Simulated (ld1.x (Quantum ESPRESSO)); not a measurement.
**astatine (At): one change to a TM potential, before and after**

At (Z = 85), norm-conserving Troullier–Martins (Kleinman–Bylander form), made with ld1.x (Quantum ESPRESSO) 7.5 (PBE, scalar-relativistic). Core [Xe] 4f14 5d10, reference 6s2 6p5. Waves: 6p (bound): rc 2.30 bohr; 6s (bound): rc 1.65 bohr. Local part: the s channel. Core correction: none.

Change: all radii scaled by about 0.75 (s 1.24, p 1.74 bohr).

Cutoffs: the cutoffs (Ry, on a coarse ladder) from which the occupation-weighted sum of valence levels, in a spherical-Bessel basis at the reference potential, stays within 10 and 1 mRy of its value at 400 Ry; they do not see the model core or the augmentation charge, which bear on the density cutoff. Errors are all-electron minus pseudo energies relative to the spin-unpolarised reference configuration.

Task: How do hardness, ghosts and transferability respond?

Result: The potential gets harder (35 Ry and 60 Ry → 160 Ry and 300 Ry); a bound ghost appears in p, s, which as a rule spoils a file; of the 7 tests that both files solve, the error grows in 2 and shrinks in 4 by more than 15 % and 0.3 meV (median size 6.5 → 2.9 meV). A smaller radius makes the pseudo-wave follow the all-electron one further in, where it bends more sharply, so more plane waves are needed.

| quantity | base | changed |
| --- | --- | --- |
| cutoff, loose | 35 Ry | 160 Ry |
| cutoff, tight | 60 Ry | 300 Ry |
| loose cutoff by channel (10 mRy a level) | p 12 Ry, s 30 Ry | p 30 Ry, s 140 Ry |
| bound ghosts | none | p, s (extra level of the local part) |
| error for 6s2 6p4, meV [ΔE 10.48 eV] | -6.5 | -2.9 |
| error for 6s2 6p3, meV [ΔE 29.19 eV] | -25 | +1.2 |
| error for 6s2 6p2, meV [ΔE 56.81 eV] | -60 | +34 |
| error for 6s2 6p1, meV [ΔE 93.93 eV] | -94 | +150 |
| error for 6s1 6p5, meV [ΔE 24.02 eV] | -3.1 | +31 |
| error for 6s2 6p4.5, meV [ΔE 4.27 eV] | -2.3 | -1.7 |
| error for 6s2 6p5.3, meV [ΔE -1.68 eV] | +0.8 | +0.8 |

 A true bound ghost makes a file unfit for plane-wave use even where its test errors are small: the radial tests pick states by their node count and pass the ghost by.

Of two timed runs behind this, the shorter needed 1.9 s of wall time and the longer 2.2 s, on one thread (processor not recorded).
